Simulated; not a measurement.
Reactions of C2H7ISi, SMILES `CC([SiH3])I`.

Isolated molecules relaxed with PBE0-D4/def2-TZVP; ΔE leaves out vibrations. CCSD(T)/CBS adds triple-zeta CCSD(T) − MP2 to the extrapolated MP2 energy (def2 sets, frozen cores). This one scheme is used for every species. Functionals use def2-TZVPP. Elements past krypton have def2 core potentials. For Ga, I, Sn outer-core shells are correlated without core-valence functions, which leaves a few kJ/mol of doubt a bond. Scalar relativity is left out up to krypton. Each species was taken in one conformer, which may not be the lowest.

```tsv
reaction	ωB97X-V (kcal/mol)	MP2/CBS(def2) (kcal/mol)	B2PLYP (kcal/mol)
`CC([SiH3])I` + `BN[SiH2]C` → `BN([SiH3])[SiH2]C` + `CCI`	-11.6	-11.3	-11.7
`CC([SiH3])I` + `O[SiH2]S[SiH3]` → `CO[SiH2]S[SiH3]` + `[SiH3]CI`	11.7	15.6	12.2
`CC([SiH3])I` + H₂O → `CC(O)[SiH3]` + HI	11.3	20.2	12.9
`CC([SiH3])I` + `BC[SiH2]S` → `BC[SiH2]S[SiH3]` + `CCI`	-16.6	-17.0	-15.6
`CC([SiH3])I` + `[SnH4]` → `[CH3][SnH3]` + `[SiH3]CI`	-5.3	-7.0	-6.5
`CC([SiH3])I` + `CCB(O)O` → `CCB(O)O[SiH3]` + `CCI`	-22.7	-21.7	-23.9
`CC([SiH3])I` + `NC(N)(N)F` → `NC(N)(N)[SiH3]` + `CC(F)I`	23.8	24.8	23.1
`CC([SiH3])I` + `C[BH][GaH2]` → `[SiH3][BH][GaH2]` + `CC(C)I`	8.6	10.6	9.1
`CC([SiH3])I` + `NC[SiH2]Cl` → `NC([SiH3])[SiH2]Cl` + `CCI`	-0.1	1.2	0.2
`CC([SiH3])I` + `BN` → `BN[SiH3]` + `CCI`	-10.7	-9.8	-11.6
```

Give the CCSD(T)/CBS values in the same order. (An estimate is asked.)

The calculation gave: -11.3, 13.7, 16.7, -16.2, -6.7, -22.0, 23.8, 8.8, 0.7, -10.2 kcal/mol.

Largest T1 diagnostic: 0.015, for `[SiH3][BH][GaH2]`.

Wall-clock times of runs on species here (2 to 15 atoms): PBE0-D4/def2-TZVPP single point (26 runs), 0.2 to 22 s each on 2 to 4 threads, plus one NVIDIA H100 GPU for 2 of the runs; PBE0-D4/def2-TZVP vibrational analysis (20 runs), 0.8 s to 4.5 min each on 2 to 4 threads, plus one NVIDIA H100 GPU for one of the runs. They ran on various AMD EPYC, Arm Neoverse and Intel Xeon processors (where recorded). Some hosts and some GPUs were shared with other jobs. The program was a development build.
